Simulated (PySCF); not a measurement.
B(H)3(CO) cation (CH₃BO), SMILES B.[C-]#[O+] (of its parts, which are bonded in the computed structure), charge +1, multiplicity 2. Atoms are numbered in the order given.

```xyz
6

B     -1.3267    -0.1102     0.0000
H     -1.7669    -0.2613    -1.1194
H     -2.1071     0.9001     0.0000
H     -1.7669    -0.2613     1.1194
O      1.3526     0.0225     0.0000
C      0.2423    -0.0011     0.0000
```
Charge +1, spin multiplicity 2.

Geometry optimised at ωB97X-D3(BJ)/def2-TZVP. A frequency run showed that this geometry is not a minimum. The spin state was assumed, not searched. The isomer is the one that the SMILES or the coordinates give; other isomers of the formula were not compared.

All values below come from ωB97X-D3(BJ)/def2-TZVP (PySCF 2.14.0).

Frequencies are harmonic and unscaled.

```
mode  ν (cm⁻¹)  IR (km/mol)  moving atoms (share of kinetic energy)
----  --------  -----------  --------------------------------------
1         863i        370.8                          H 90 %, B 10 %
2          330          4.6                  C 45 %, H 35 %, O 20 %
3          330          4.8                  C 46 %, H 35 %, O 18 %
4          657          9.5                  H 45 %, B 30 %, C 22 %
5          717          2.2          B 51 %, O 20 %, H 17 %, C 12 %
6          831         27.4                                  H 95 %
7          858          2.5                  H 58 %, C 25 %, B 15 %
8         1066          8.0                          H 86 %, B 14 %
9         1992        114.0                           H 90 %, B 9 %
10        2393        149.9                          C 59 %, O 39 %
11        2450          9.9                                  H 95 %
12        2561         75.2                          H 88 %, B 12 %
```
